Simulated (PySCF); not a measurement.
The calculation used core-valence-separated Tamm–Dancoff BHandHLYP/aug-pcX-1 (pcseg-1 on H, def2-SVPD on Si) in PySCF, non-relativistic, gas phase, PBE0-D3(BJ)/def2-SVP geometry. The energies are unshifted.

Main lines of an unknown, eV (oscillator strength): C K: 282.9 (0.055), 283.1 (0.062), 285.4 (0.010), 285.4 (0.007), 285.5 (0.007). Listed: the first five lines at most of each edge with a tenth or more of its strongest line's intensity; roots within 0.03 eV on the same or equivalent atoms are summed. Only the lowest roots were sought, and the top ones are left out.

Task: Which candidate gives them?
A. `C/C=C(\C)C[SiH3]`
B. `C1[SiH2][C@H]1C(C)C`
C. `CC[C@@H]1CC[SiH2]1`
D. `C[SiH]1CCCC1`

Result: A. 

- `C/C=C(\C)C[SiH3]`: C K: 282.9 (0.055), 283.1 (0.062), 285.4 (0.010), 285.4 (0.007), 285.5 (0.007). First C line listed at 282.9 eV, hole on the alkene CH carbon (1s→π*).
- `CC(C)[C@H]1C[SiH2]1`: C K: 284.6 (0.027), 284.7 (0.037), 285.2 (0.010), 285.2 (0.010), 285.6 (0.015). First C line listed at 284.6 eV, hole on the sp3 carbon bound to silicon.
- `CC[C@@H]1CC[SiH2]1`: C K: 284.9 (0.009), 285.0 (0.020), 285.2 (0.008), 285.4 (0.020), 285.4 (0.025). First C line listed at 284.9 eV, hole on the sp3 carbon bound to silicon.
- `C[SiH]1CCCC1`: C K: 285.0 (0.022), 285.4 (0.026), 285.5 (0.050), 285.7 (0.028), 285.7 (0.029). First C line listed at 285.0 eV, hole on the sp3 carbon bound to silicon.

One conformer each; other structures than these candidates weren't tested.

The values belong to the conformer `[CH3:1]/[CH:2]=[C:3](\[CH3:4])[CH2:5][SiH3:6]`: C2–C3–C5–Si6 -100°.

Cost: 4 timed runs behind this (inputs of 18 atoms) took 24 to 56 s of wall time each, on one thread of various Arm Neoverse and Intel Xeon processors. The hosts were shared, so the times are rough.
